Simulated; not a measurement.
Trial structure: Mo3S2, start arrangement: trapezoid, atoms in the order Mo-Mo-Mo-S-S.

```xyz
5

Mo    -2.7147    -0.9447     0.0000
Mo    -1.3573     1.4170     0.0000
Mo     0.0000    -0.9447     0.0000
S      1.3573     1.4170     0.0000
S      2.7147    -0.9447     0.0000
```
Charge 0, spin multiplicity 1.

The numbers are results of B3LYP (VWN5)-D3(BJ)/def2-TZVP with def2 ECPs, restricted, not measurements.

After 17 energy evaluations the energy has fallen by 641.7 kJ/mol and the atoms rearrange to a network that is three-dimensional, 7 bonds (1 Mo with 2 neighbours, 1 Mo with 3 neighbours, 1 Mo with 4 neighbours, 1 S with 2 neighbours, 1 S with 3 neighbours). Against the start: Newly counted as bonds: S4–S5 (2.72 → 2.11 Å). The end point (C1): minimum.

Final geometry:
Bonds (Å): Mo1–Mo2 2.132, Mo1–Mo3 2.306, Mo2–Mo3 2.238, Mo2–S4 2.657, Mo3–S4 2.534, Mo3–S5 2.350, S4–S5 2.110; angles (°): Mo2–Mo1–Mo3 60.4, Mo1–Mo2–Mo3 63.6, Mo1–Mo2–S4 120.4, Mo3–Mo2–S4 61.6, Mo1–Mo3–Mo2 55.9, Mo1–Mo3–S4 118.6, Mo1–Mo3–S5 118.9, Mo2–Mo3–S4 67.3, Mo2–Mo3–S5 101.9, S4–Mo3–S5 51.0, Mo2–S4–Mo3 51.0, Mo2–S4–S5 96.1, Mo3–S4–S5 60.0, Mo3–S5–S4 69.0.

Another start of this set ends 186.1 kJ/mol lower at this level (three-dimensional, 8 bonds (1 Mo with 3 neighbours, 2 Mo with 4 neighbours, 1 S with 2 neighbours, 1 S with 3 neighbours); Cs). The run left the plane of its flat start without a push: numerical noise or an electronic solution of lower symmetry broke it. Spin–orbit coupling is left out, which matters for heavy atoms. The multiplicity was held at 1; other spin states were not compared, and one may lie lower. Bonds are judged by distance (1.2 times the sum of covalent radii, 1.32 for bridging hydrogen, 1.5 where pieces are held stiffly; atoms across a flat four-ring of two O, N, S or halogen bridges, and doubly bridged s-block atoms, are not joined).
